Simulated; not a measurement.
Question: The mean radii <r> (bohr) of the occupied orbitals of an atom or ion are listed with their occupations. Calculated with a radial shooting solver on a logarithmic mesh with Libxc functionals: Dirac Kohn-Sham, PBE, spin-unpolarised, spherical densities, finite nucleus; Fermi nuclear charge, rms radius of each element as measured or else 0.836 A^(1/3) + 0.57 fm.

orbital  occ.      <r>
1s1/2       2  0.01201
2s1/2       2  0.04948
2p1/2       2  0.03950
2p3/2       4  0.05089
3s1/2       2   0.1294
3p1/2       2   0.1208
3p3/2       4   0.1412
3d3/2       4   0.1211
3d5/2       6   0.1270
4s1/2       2   0.2792
4p1/2       2   0.2760
4p3/2       4   0.3147
4d3/2       4   0.3084
4d5/2       6   0.3195
4f5/2       6   0.3022
4f7/2       8   0.3075
5s1/2       2   0.5677
5p1/2       2   0.5845
5p3/2       4   0.6661
5d3/2       4   0.7285
5d5/2       6   0.7565
6s1/2       2    1.251
6p1/2       2    1.390
6p3/2       3    1.663
5f5/2       6    1.082
5f7/2       6    1.122
7s1/2       2    3.522
7p1/2       1    4.629

Name the element and its charge. Open shells, if any, fill j = l - 1/2 first.

Answer: Z = 100, fermium, charge 0: Fm in [Hg] 5f12 6p5 7s2 7p1. The 1s radius gives Z: for a bare nucleus <r> = (2 gamma + 1)/(2Z) with gamma = sqrt(1 - (Z/c)^2), 0.01184 bohr for Z = 100, and screening makes it slightly larger (0.01201 here). The occupations add up to 100, and the charge is Z minus that.

Timing: the calculation behind this took 0.32 s on one thread (processor not recorded).
